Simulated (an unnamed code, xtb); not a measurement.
Species: SnH$_{2}$ (charge 0, singlet). SMILES: [SnH2]

Atoms: Sn1, H2, H3. Bonds: Sn1-H2, Sn1-H3.

Optimised bond lengths (Å) and angles (degrees) at several levels: GFN2-xTB with xtb; HF/def2-TZVP with the unnamed code; SVWN5/def2-TZVP with the unnamed code; PBE/def2-TZVP with the unnamed code; B3LYP-D3(BJ)/def2-TZVP with the unnamed code; wB97X-V/def2-TZVP with the unnamed code; MP2/def2-TZVP with the unnamed code.

```json
[
 {"coordinate": "Sn1-H2", "GFN2-xTB": "1.801", "HF/def2-TZVP": "1.763", "SVWN5/def2-TZVP": "___", "PBE/def2-TZVP": "1.791", "B3LYP-D3(BJ)/def2-TZVP": "1.781", "wB97X-V/def2-TZVP": "1.762", "MP2/def2-TZVP": "1.767"},
 {"coordinate": "H2-Sn1-H3", "GFN2-xTB": "87.3", "HF/def2-TZVP": "92.7", "SVWN5/def2-TZVP": "___", "PBE/def2-TZVP": "89.9", "B3LYP-D3(BJ)/def2-TZVP": "90.6", "wB97X-V/def2-TZVP": "91.2", "MP2/def2-TZVP": "91.5"}
]
```

Task: Some entries are withheld; supply them.

Result: 
- Sn1-H2, SVWN5/def2-TZVP: 1.777
- H2-Sn1-H3, SVWN5/def2-TZVP: 89.4
